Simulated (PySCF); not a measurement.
**Electric field gradients and quadrupole coupling constants**

Compound: C4H8ClNSi.
Cartesian coordinates in Å at the GFN2-xTB level; atoms count from 1:
```xyz
15
C4H8ClNSi angstrom
N      2.4221    1.2976   -0.8894
C      1.8393    0.7058   -0.1033
C      1.0916   -0.0473    0.8682
C     -0.3297   -0.3610    0.3741
Si    -1.3393    1.2383    0.0407
C     -0.2851   -1.2315   -0.8637
Cl     0.4627   -2.8286   -0.5196
H      1.0495    0.5291    1.7963
H      1.6352   -0.9786    1.0630
H     -0.8265   -0.9278    1.1689
H     -0.7200    1.9895   -1.0444
H     -1.3342    2.0047    1.2869
H     -2.7014    0.8378   -0.3085
H      0.3166   -0.7767   -1.6508
H     -1.2853   -1.4433   -1.2403
```

Field gradients from the PBE0/pcSseg-1 density (PySCF, non-relativistic), principal values in atomic units, ordered |Vxx| ≤ |Vyy| ≤ |Vzz|:

```tsv
atom	Vxx	Vyy	Vzz
N1	0.4619	0.5129	-0.9748
Cl7	-1.8574	-2.0080	3.8654
```

Find the asymmetry η = (Vxx − Vyy)/Vzz and the couplings χ = eQV/h (234.96 MHz × Q in barn × V in au), with Q(14N) = 0.02044 b, Q(35Cl) = −0.0817 b.

| atom | environment | nucleus | η | χzz (MHz) | χxx (MHz) | χyy (MHz) |
| --- | --- | --- | --- | --- | --- | --- |
| N1 | nitrile nitrogen | 14N | 0.05 | -4.681 | 2.218 | 2.463 |
| Cl7 | alkyl chlorine | 35Cl | 0.04 | -74.20 | 35.66 | 38.55 |

The gradient is axial or nearly so (η below 0.05) at Cl7. 

What is Vzz at Cl7 in SI units (1 au = 9.71736 × 10²¹ V/m²)?

3.8654 au = 37.562 × 10²¹ V/m².

Were the hydrogens deuterons (Q(2H) = 0.00286 b), χzz would run from 109 kHz (H12 and H13) to 202 kHz (H15).

Geometry: GFN2-xTB, one conformer, isolated molecule. GFN2-xTB bond lengths can be off by several hundredths of an ångström, more for odd bonds, and the gradients follow them. With a basis this small, the couplings can be 20 % off.

These values come from a run that also computed NMR shieldings. On Arm Neoverse N1, one thread, no GPU, shared host with 64 logical CPUs at a one-minute load of 54, this took 46 s of wall time and 0.79 GiB of memory at its peak.
